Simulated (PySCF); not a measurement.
F5V, charge -1, doublet, geometry from GFN2-xTB (such geometries of metal compounds can be far from the true shape) (the multiplicity is a formal guess). Base run: PySCF with DF-B3LYP/aug-cc-pVDZ.

The PySCF input:
```python
from pyscf import gto, scf, dft

mol = gto.Mole()
mol.atom = '''
    V    -0.044001    0.016631    0.057167
    F     1.150695   -0.707214    1.225068
    F    -1.273355    0.753575   -1.065708
    F     0.308927    1.530622    0.649151
    F     1.021446   -0.386073   -1.327064
    F    -1.095265   -1.233412    0.372460
'''
mol.basis = 'aug-cc-pvdz'
mol.charge = -1
mol.spin = 1
mol.verbose = 4
mol.build()

mf = dft.UKS(mol)
mf.xc = 'b3lyp'
mf = mf.density_fit(auxbasis='def2-universal-jkfit')
mf.kernel()
```

The base run was repeated with changes; each row names its change, and settings that it needs were set with it.

```json
[
 {"change": "base", "ΔE vs base (kcal/mol)": "0.000", "<S^2>": "0.753", "SCF cycles": "13", "outcome": "converged"},
 {"change": "charge = -2; multiplicity = 1", "ΔE vs base (kcal/mol)": "-", "<S^2>": "-", "SCF cycles": "50", "outcome": "not converged"},
 {"change": "charge = 0; multiplicity = 1", "ΔE vs base (kcal/mol)": "101.1", "<S^2>": "0.000", "SCF cycles": "14", "outcome": "converged"},
 {"change": "charge = 0; multiplicity = 3", "ΔE vs base (kcal/mol)": "[?]", "<S^2>": "[?]", "SCF cycles": "23", "outcome": "converged"},
 {"change": "charge = -1; multiplicity = 6; reference = restricted open-shell", "ΔE vs base (kcal/mol)": "-", "<S^2>": "-", "SCF cycles": "50", "outcome": "not converged"},
 {"change": "charge = -1; multiplicity = 6", "ΔE vs base (kcal/mol)": "-", "<S^2>": "-", "SCF cycles": "50", "outcome": "not converged"},
 {"change": "reference = restricted open-shell", "ΔE vs base (kcal/mol)": "0.68", "<S^2>": "0.750", "SCF cycles": "15", "outcome": "converged"},
 {"change": "charge = 0; multiplicity = 3; reference = restricted open-shell", "ΔE vs base (kcal/mol)": "178.7", "<S^2>": "2.000", "SCF cycles": "29", "outcome": "converged"},
 {"change": "charge = -1; multiplicity = 4", "ΔE vs base (kcal/mol)": "115.2", "<S^2>": "3.759", "SCF cycles": "22", "outcome": "converged"},
 {"change": "charge = 1; multiplicity = 2", "ΔE vs base (kcal/mol)": "432.6", "<S^2>": "0.767", "SCF cycles": "21", "outcome": "converged"}
]
```

**Question.** Some entries are withheld; supply them.

**Answer.** 
- charge = 0; multiplicity = 3, ΔE vs base (kcal/mol): 171.4
- charge = 0; multiplicity = 3, <S^2>: 2.008

Open shells are given as the SCF converged; they aren't shown to be the lowest states, and a large step between rows can be another state.

All states are at the same geometry, so the differences are vertical. Another spin state of an ion may lie lower. Anions depend strongly on diffuse functions, and one that lies above the neutral species isn't bound at this level. A row whose <S^2> is well above S(S+1) is a mixture of spin states.
